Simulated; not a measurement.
Isolated molecules relaxed with PBE0-D4/def2-TZVP; ΔE leaves out vibrations. CBS: MP2 limit from def2 TZ/QZ plus the TZ coupled-cluster correction, frozen cores. This one scheme is used for every species. DFT in def2-TZVPP. B3LYP here is the variant with VWN-RPA as its local correlation; programs differ in this. Scalar relativity is left out up to krypton. Each species was taken in one conformer, which may not be the lowest.

Consider the ligand exchange at a Zn–C bond: `N=C1O[CH]1[Zn][F]` + `OB(O)O` → `OB(O)[O][Zn][F]` + `N=C1CO1`.

Is it downhill or uphill in electronic energy at CCSD(T)/CBS, and by how much? (An estimate is asked.)

The calculation gave: Downhill: ΔE = -40.0 kJ/mol.

What do these levels give: PBE-D4, ωB97M-V, PBE0, B3LYP, MP2/def2-QZVPP, MP2/CBS(def2)? (Best estimate.)

The program gave: PBE-D4 -22.2, ωB97M-V -32.3, PBE0 -28.4, B3LYP -30.4, MP2/def2-QZVPP -38.2, MP2/CBS(def2) -37.6 kJ/mol.

Largest T1 diagnostic among the species: 0.017.

From PBE to PBE0 (25 % exact exchange), in def2-TZVPP and without D4, ΔE moves by −6.1 kJ/mol. In def2-TZVPP, CCSD(T) changes the Hartree–Fock value by +14.2 kJ/mol (the triples alone add +2.3 kJ/mol) and MP2 by +16.7 kJ/mol.

Wall times of runs on species here (7 to 8 atoms): PBE-D4/def2-TZVPP single point (4 runs), 1.2 to 3 s each; PBE0-D4/def2-TZVP vibrational analysis (3 runs), 1.8 to 2.6 min each. They ran on 2 to 4 threads of various AMD EPYC, Arm Neoverse and Intel Xeon processors. The hosts were shared, and the program was a development build.
